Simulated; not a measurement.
C24H8ClCrN8⁻, that is CrCl tetracyanoporphyrin with one electron more. The state is a triplet with charge -1. Geometry PBE-D4/def2-SVP, that of the neutral quartet.

```xyz
42

N    -5.315    0.812   -2.789
C    -4.287    0.666   -2.240
C    -3.034    0.491   -1.568
C    -3.018   -0.349   -0.435
C    -4.181   -1.031    0.085
C    -3.758   -1.745    1.176
C    -2.342   -1.490    1.310
N    -1.903   -0.626    0.328
C    -1.529   -2.050    2.316
C    -2.157   -2.929    3.257
N    -2.673   -3.647    4.030
C    -0.148   -1.812    2.472
C     0.661   -2.395    3.518
C     1.937   -1.931    3.327
C     1.891   -1.071    2.167
N     0.611   -0.996    1.660
C     3.011   -0.400    1.636
C     4.269   -0.594    2.294
N     5.299   -0.751    2.835
C     2.993    0.450    0.511
C     4.155    1.133   -0.008
C     3.732    1.848   -1.099
C     2.316    1.592   -1.232
N     1.873    0.747   -0.237
C     1.506    2.144   -2.246
C     2.138    3.005   -3.199
N     2.655    3.715   -3.979
C     0.122    1.915   -2.395
C    -0.687    2.498   -3.440
C    -1.962    2.033   -3.250
C    -1.917    1.173   -2.090
N    -0.641    1.117   -1.569
H    -5.188   -0.963   -0.341
H    -4.343   -2.390    1.841
H     0.287   -3.071    4.295
H     2.838   -2.144    3.913
H     5.162    1.066    0.418
H     4.316    2.495   -1.762
H    -0.314    3.177   -4.215
H    -2.864    2.248   -3.834
Cr    0.029   -0.115   -0.086
Cl    0.459   -1.826   -1.373
```

B3LYP takes the VWN-RPA correlation. Single mean-field runs in def2-SVP are fitted with def2-universal-jkfit. At HF/def2-SVP, PBE-D4/def2-SVP, BLYP-D4/def2-SVP, r2SCAN-D4/def2-SVP and others the charge -1 triplet is spin-contaminated (final ⟨S²⟩ up to 4.90, 2.00 for a pure state). At PBE-D4/def2-SVP, BLYP-D4/def2-SVP the gap within one spin of the charge -1 triplet nearly closes, so an electron or hole may be smeared out by delocalisation error.

(1) Estimate the α-spin orbital energies around the gap (eV) with HF/def2-SVP, PBE-D4/def2-SVP, BLYP-D4/def2-SVP, r2SCAN-D4/def2-SVP, B3LYP-D4/def2-SVP.

Results:

(1) 
```json
{"orbital": "HOMO−9", "HF/def2-SVP": "-8.82", "PBE-D4/def2-SVP": "-4.54", "BLYP-D4/def2-SVP": "-4.26", "r2SCAN-D4/def2-SVP": "-4.86", "B3LYP-D4/def2-SVP": "-5.57"}
{"orbital": "HOMO−8", "HF/def2-SVP": "-8.53", "PBE-D4/def2-SVP": "-4.34", "BLYP-D4/def2-SVP": "-4.06", "r2SCAN-D4/def2-SVP": "-4.67", "B3LYP-D4/def2-SVP": "-5.36"}
{"orbital": "HOMO−7", "HF/def2-SVP": "-8.37", "PBE-D4/def2-SVP": "-3.99", "BLYP-D4/def2-SVP": "-3.72", "r2SCAN-D4/def2-SVP": "-4.36", "B3LYP-D4/def2-SVP": "-5.22"}
{"orbital": "HOMO−6", "HF/def2-SVP": "-8.18", "PBE-D4/def2-SVP": "-3.76", "BLYP-D4/def2-SVP": "-3.49", "r2SCAN-D4/def2-SVP": "-4.31", "B3LYP-D4/def2-SVP": "-4.85"}
{"orbital": "HOMO−5", "HF/def2-SVP": "-8.03", "PBE-D4/def2-SVP": "-3.72", "BLYP-D4/def2-SVP": "-3.46", "r2SCAN-D4/def2-SVP": "-4.09", "B3LYP-D4/def2-SVP": "-4.64"}
{"orbital": "HOMO−4", "HF/def2-SVP": "-7.94", "PBE-D4/def2-SVP": "-3.43", "BLYP-D4/def2-SVP": "-3.14", "r2SCAN-D4/def2-SVP": "-4.03", "B3LYP-D4/def2-SVP": "-4.58"}
{"orbital": "HOMO−3", "HF/def2-SVP": "-7.63", "PBE-D4/def2-SVP": "-3.13", "BLYP-D4/def2-SVP": "-2.86", "r2SCAN-D4/def2-SVP": "-3.36", "B3LYP-D4/def2-SVP": "-4.15"}
{"orbital": "HOMO−2", "HF/def2-SVP": "-7.03", "PBE-D4/def2-SVP": "-3.08", "BLYP-D4/def2-SVP": "-2.80", "r2SCAN-D4/def2-SVP": "-3.28", "B3LYP-D4/def2-SVP": "-4.11"}
{"orbital": "HOMO−1", "HF/def2-SVP": "-6.17", "PBE-D4/def2-SVP": "-2.55", "BLYP-D4/def2-SVP": "-2.29", "r2SCAN-D4/def2-SVP": "-3.23", "B3LYP-D4/def2-SVP": "-3.65"}
{"orbital": "HOMO", "HF/def2-SVP": "-4.78", "PBE-D4/def2-SVP": "-2.49", "BLYP-D4/def2-SVP": "-2.22", "r2SCAN-D4/def2-SVP": "-3.18", "B3LYP-D4/def2-SVP": "-3.49"}
{"orbital": "LUMO", "HF/def2-SVP": "1.72", "PBE-D4/def2-SVP": "-1.25", "BLYP-D4/def2-SVP": "-0.98", "r2SCAN-D4/def2-SVP": "-1.43", "B3LYP-D4/def2-SVP": "-0.93"}
{"orbital": "LUMO+1", "HF/def2-SVP": "3.62", "PBE-D4/def2-SVP": "-1.05", "BLYP-D4/def2-SVP": "-0.77", "r2SCAN-D4/def2-SVP": "-1.07", "B3LYP-D4/def2-SVP": "-0.56"}
{"orbital": "LUMO+2", "HF/def2-SVP": "4.16", "PBE-D4/def2-SVP": "-1.02", "BLYP-D4/def2-SVP": "-0.75", "r2SCAN-D4/def2-SVP": "-1.06", "B3LYP-D4/def2-SVP": "-0.30"}
{"orbital": "LUMO+3", "HF/def2-SVP": "4.66", "PBE-D4/def2-SVP": "-0.07", "BLYP-D4/def2-SVP": "0.18", "r2SCAN-D4/def2-SVP": "-0.07", "B3LYP-D4/def2-SVP": "0.61"}
{"orbital": "LUMO+4", "HF/def2-SVP": "5.49", "PBE-D4/def2-SVP": "0.42", "BLYP-D4/def2-SVP": "0.75", "r2SCAN-D4/def2-SVP": "0.44", "B3LYP-D4/def2-SVP": "1.37"}
{"orbital": "LUMO+5", "HF/def2-SVP": "6.69", "PBE-D4/def2-SVP": "1.85", "BLYP-D4/def2-SVP": "2.10", "r2SCAN-D4/def2-SVP": "1.95", "B3LYP-D4/def2-SVP": "2.77"}
{"orbital": "β HOMO", "HF/def2-SVP": "-4.20", "PBE-D4/def2-SVP": "-1.40", "BLYP-D4/def2-SVP": "-1.14", "r2SCAN-D4/def2-SVP": "-1.64", "B3LYP-D4/def2-SVP": "-1.83"}
{"orbital": "β LUMO", "HF/def2-SVP": "3.17", "PBE-D4/def2-SVP": "-1.38", "BLYP-D4/def2-SVP": "-1.12", "r2SCAN-D4/def2-SVP": "-1.46", "B3LYP-D4/def2-SVP": "-0.96"}
```

Timing: 5 timed runs behind this (inputs of 42 atoms) needed 8.5 to 14 s of wall time each (median 10 s), on one NVIDIA H100 GPU, with 2 threads of AMD EPYC 7R13. For example: PBE-D4/def2-SVP single point, 8.5 s; r2SCAN-D4/def2-SVP single point, 10 s; BLYP-D4/def2-SVP single point, 11 s; B3LYP-D4/def2-SVP single point, 14 s. Launch command: `dft run in.yaml --threads 2 --pin off --events-out ev --progress --plain --max-ram 20480MiB --backend cuda --devices 0, --max-vram 18GiB`. Each time covers all that its run computed. The hosts and some GPUs were shared, so the times are rough. The program was a development build.
